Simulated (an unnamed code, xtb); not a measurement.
One start, two levels: [HfI3]+ (intended: SMILES [I][Hf+]([I])[I]), all coordinates scaled by 0.88.

```xyz
4

Hf     0.0053     0.0113     0.0085
I      1.4067    -1.8110     0.7297
I     -2.3751    -0.3300    -0.1101
I      0.9631     2.1298    -0.6282
```
Charge +1, spin multiplicity 1.

With GFN2-xTB (xtb) the first stationary point (very flat minimum (lowest mode 15 cm⁻¹; its symmetry is not resolved)) lies 80.0 kcal/mol below the start; the intended bonds are there; point group D3h.

### Question
What does PBE0/def2-TZVP with def2 ECPs, restricted in the unnamed code give from the same start?

### Answer
The same connectivity: the first stationary point (minimum) lies 34.2 kcal/mol below the start; the intended bonds are there; point group C3v.
Bonds (Å): Hf1–I2 2.614, Hf1–I3 2.614, Hf1–I4 2.614; angles (°): I2–Hf1–I3 110.9, I2–Hf1–I4 110.9, I3–Hf1–I4 110.9. Spin–orbit coupling is left out, which matters for heavy atoms. Bonds are judged by distance (1.2 times the sum of covalent radii, 1.32 for bridging hydrogen, 1.5 where pieces are held stiffly; atoms across a flat four-ring of two O, N, S or halogen bridges, and doubly bridged s-block atoms, are not joined).
